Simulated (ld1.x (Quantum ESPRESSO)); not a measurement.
**Building the TM semilocal potential for Lr (Z = 103) (PBEsol, scalar-relativistic).**

- Element: lawrencium (Lr)
- Generator: ld1.x (Quantum ESPRESSO) 7.5
- Type: norm-conserving Troullier–Martins (semilocal form)
- Functional: PBEsol
- Relativity: scalar-relativistic
- Frozen core: [Xe] 4f14 5d10
- Valence charge: 25
- Reference configuration: 5f14 6s2 6p6 6d0 7s2 7p1
- Partial waves: 6s (bound): rc 1.55 bohr; 6p (bound): rc 1.80 bohr; 5f (bound): rc 0.75 bohr; 6d (bound, empty): rc 2.50 bohr
- Local potential: the d channel
- Core correction: none

Occupied shells without a wave of their own: 7p, 7s. They enter only through the test configuration that unscreens the potential.

All-electron outer shells of the reference configuration (PBEsol, scalar-relativistic, ld1.x):

| shell | level (eV) | outermost node (bohr) | outermost maximum (bohr) |
| --- | --- | --- | --- |
| 5p | -321.78 | 0.34 | 0.58 |
| 5d | -160.53 | 0.36 | 0.64 |
| 6s | -73.79 | 0.62 | 1.07 |
| 6p | -32.43 | 0.72 | 1.32 |
| 5f | -14.34 | 0.35 | 0.76 |
| 7s | -6.61 | 1.40 | 2.83 |
| 6d | -2.99 | 0.86 | 2.02 |
| 7p | -1.90 | 1.84 | 4.27 |

Problem. Does the generator finish with these settings?

Solution. Yes, a potential is produced.

Problem. Estimate the cutoffs (Ry, on a coarse ladder) from which the occupation-weighted sum of valence levels, in a spherical-Bessel basis at the reference potential, stays within 10 and 1 mRy of its value at 400 Ry.

Solution. over 300 Ry and over 300 Ry.

Problem. Which valence shell sets the plane-wave cutoff?

Solution. 5f: its level needs over 300 Ry to come within 1 mRy, against 100 Ry for 6s.

No test is counted, since the test run did not reproduce the reference configuration.

Cost: the calculation behind this took 7.9 s on one thread (processor not recorded).
